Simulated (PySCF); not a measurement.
PySCF input (CCSD(T)/cc-pVDZ):

```python
from pyscf import gto, scf, mp, cc as ccmod

mol = gto.M(
    atom='''
    C    -0.00000000   -0.00000000   -1.22427249
    Cl    0.00000000    0.00000000    0.43209617
    ''',
    basis='cc-pvdz',
    charge=0,
    spin=1,
    symmetry='C2v',
    verbose=4,
)

mf = scf.UHF(mol)
mf.conv_tol = 1e-10
mf.max_cycle = 100
mf.kernel()
mp2 = mp.MP2(mf, frozen=6).run()
cc = ccmod.CCSD(mf, frozen=6)
cc.max_cycle = 100
cc.kernel()
et = cc.ccsd_t()
print(f'E(CCSD(T)) = {cc.e_tot + et:.9f}')
```

End of the output:

```
Extra cycle  E= -497.233906511234  delta_E= -1.48e-12  |g|= 5.33e-07  |ddm|= 1.57e-06
converged SCF energy = -497.233906511234  <S^2> = 0.76112109  2S+1 = 2.0110903

******** <class 'pyscf.mp.ump2.UMP2'> ********
nocc = (np.int64(6), np.int64(5)), nmo = (26, 26)
frozen orbitals 6
E(UMP2) = -497.45355757098  E_corr = -0.219651059745583
E(SCS-UMP2) = -497.448317085767  E_corr = -0.214410574532683
E_corr(same-spin) = -0.0567354198023266
E_corr(oppo-spin) = -0.162915639943257

******** <class 'pyscf.cc.uccsd.UCCSD'> ********
CC2 = 0
CCSD nocc = (np.int64(6), np.int64(5)), nmo = (26, 26)
frozen orbitals 6
max_cycle = 100
direct = 0
conv_tol = 1e-07
conv_tol_normt = 1e-06
diis_space = 6
diis_start_cycle = 0
diis_start_energy_diff = 1e+09
Init t2, MP2 energy = -0.219651063641896
Init E_corr(UCCSD) = -0.219651063642197
cycle = 1  E_corr(UCCSD) = -0.236545806732465  dE = -0.0168947431  norm(t1,t2) = 0.0825305
cycle = 2  E_corr(UCCSD) = -0.244588338649568  dE = -0.00804253192  norm(t1,t2) = 0.0295343
cycle = 3  E_corr(UCCSD) = -0.246159135297034  dE = -0.00157079665  norm(t1,t2) = 0.019365
cycle = 4  E_corr(UCCSD) = -0.24873120205616  dE = -0.00257206676  norm(t1,t2) = 0.00935973
cycle = 5  E_corr(UCCSD) = -0.248483503999402  dE = 0.000247698057  norm(t1,t2) = 0.00237448
cycle = 6  E_corr(UCCSD) = -0.248495688885508  dE = -1.21848861e-05  norm(t1,t2) = 0.0006132
cycle = 7  E_corr(UCCSD) = -0.248503651756124  dE = -7.96287062e-06  norm(t1,t2) = 0.000210871
cycle = 8  E_corr(UCCSD) = -0.248499967946709  dE = 3.68380942e-06  norm(t1,t2) = 7.96725e-05
cycle = 9  E_corr(UCCSD) = -0.248498653185632  dE = 1.31476108e-06  norm(t1,t2) = 3.93065e-05
cycle = 10  E_corr(UCCSD) = -0.248499079562184  dE = -4.26376552e-07  norm(t1,t2) = 1.30015e-05
cycle = 11  E_corr(UCCSD) = -0.24849904421942  dE = 3.53427639e-08  norm(t1,t2) = 5.57362e-06
cycle = 12  E_corr(UCCSD) = -0.248498936728585  dE = 1.07490835e-07  norm(t1,t2) = 2.26146e-06
cycle = 13  E_corr(UCCSD) = -0.248498888164949  dE = 4.85636356e-08  norm(t1,t2) = 1.00451e-06
cycle = 14  E_corr(UCCSD) = -0.248498885580967  dE = 2.58398233e-09  norm(t1,t2) = 3.24101e-07
UCCSD converged
E(UCCSD) = -497.4824053968151  E_corr = -0.2484988855809666
UCCSD(T) correction = -0.0083009677912658
E(CCSD(T)) = -497.490706365
```
